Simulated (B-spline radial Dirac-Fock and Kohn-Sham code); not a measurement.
**Md⁺: non-radiative channels of the 3d3/2 vacancy**

System: the Md⁺ ion in the configuration 1s2 2s2 2p6 3s2 3p6 3d10 4s2 4p6 4d10 4f14 5s2 5p6 5d10 5f13 6s2 6p6 6d1 (an excited configuration).

Level of theory: independent-particle radiative and Coulomb Auger rates from relativistic LDA hole-state orbitals, with Dirac-Fock energies; a radial finite-basis atomic code. Kinetic energies are configuration averages from the vacuum level; the two-hole energies are estimated from single-hole states.

| transition | kinetic energy (eV) | width (meV) | share (%) |
| --- | --- | --- | --- |
| M4-M5O4 | 81.67 | 210 | 4.5 |
| M4-M5O6 | 241.1 | 218 | 4.7 |
| M4-N1N4 | 1704.8 | 121 | 2.6 |
| M4-N2N4 | 1913.2 | 109 | 2.3 |
| M4-N1N6 | – | 81.6 | 1.8 |
| M4-N3N4 | 2307.4 | 199 | 4.3 |
| M4-N2N6 | – | 71.1 | 1.5 |
| M4-N2N7 | – | 43.3 | 0.9 |
| M4-N4N4 | 2625.6 | 189 | 4.1 |
| M4-N4N5 | 2695.6 | 364 | 7.8 |
| M4-N4N6 | – | 238 | 5.1 |
| M4-N4N7 | – | 276 | 5.9 |
| M4-N5N6 | – | 291 | 6.3 |
| M4-N4O3 | 3463.3 | 49.7 | 1.1 |
| M4-N4O4 | 3592.1 | 66.7 | 1.4 |
| M4-N6N6 | – | 289 | 6.2 |
| M4-N4O5 | 3607.2 | 75.6 | 1.6 |
| M4-N6N7 | – | 820 | 17.6 |
| M4-N5O4 | 3661.6 | 50.5 | 1.1 |
| M4-N6O4 | – | 36.6 | 0.8 |
| M4-N6O5 | – | 56.9 | 1.2 |
| M4-N6O6 | – | 54.2 | 1.2 |
| M4-N6O7 | – | 82.2 | 1.8 |
| M4-N7O6 | – | 65.9 | 1.4 |

A dash stands for an energy that rests on an unreliable hole state.

The listed channels hold 87 % of the non-radiative rate. Summed by principal shells, of 4.65 eV in all: MNN 68.9 %, MNO 18.5 %, MMO 10.3 %, MOO 1.3 %, MNP 0.6 %, MMP 0.2 %.

Values without a named source are computed, but for edge energies of neutral atoms, which are taken from tables.
